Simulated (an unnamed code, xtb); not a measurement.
One start relaxed at several levels (xtb for GFN2-xTB, else the unnamed code in def2-TZVP; the unnamed code runs unrestricted): [trisilylamine]+ (intended: bonds 9 H–Si, 3 N–Si), reference geometry (rough parent molecule geometry).

```xyz
13

Si    -1.4384     0.8030     0.5570
N     -0.0794    -0.0665    -0.1069
Si     0.4300    -1.5579     0.6420
Si     0.9968     0.7452    -1.2145
H     -2.4265    -0.1862     0.9812
H     -1.0253     1.6229     1.7004
H     -1.9733     1.6549    -0.5027
H     -0.7745    -2.2737     1.0562
H      1.1722    -2.3199    -0.3598
H      1.2825    -1.2933     1.8053
H      1.9829     1.5514    -0.4879
H      1.6732    -0.2836    -2.0013
H      0.1799     1.6037    -2.0690
```
Charge +1, spin multiplicity 2.

The start has about C3v symmetry, which a relaxation tends to keep; saddle points are then followed down their imaginary modes, and whether a run stops on one can hang on numerical noise. Bonds are judged by distance (1.2 times the sum of covalent radii, 1.32 for bridging hydrogen, 1.5 where pieces are held stiffly; atoms across a flat four-ring of two O, N, S or halogen bridges, and doubly bridged s-block atoms, are not joined).

The multiplicity alone is fixed; the levels may sit in different spatial states.

```csv
level,first stationary point,lowering from it (kcal/mol),final structure,point group,N–Si bonds (Å),Si–H bonds (Å),lowest mode (cm⁻¹),"rough cost (core-s, shared machine)"
GFN2-xTB,"saddle of order 3, 146i, 61i, 60i cm⁻¹",1.6,same bonds,C3h,1.777,1.456 to 1.467,56,-
PBE,"saddle of order 3, 151i, 69i, 69i cm⁻¹",2.0,same bonds,C3h,1.808,1.484 to 1.496,66,1000
PBE0,"saddle of order 3, 150i, 67i, 67i cm⁻¹",1.9,same bonds,C3h,1.811,1.475 to 1.482,68,2000
```

GFN2-xTB: This xTB method has no spin polarisation; the multiplicity only sets the occupations.
PBE: At the end point <S²> = 0.75.
PBE0: At the end point <S²> = 0.76.
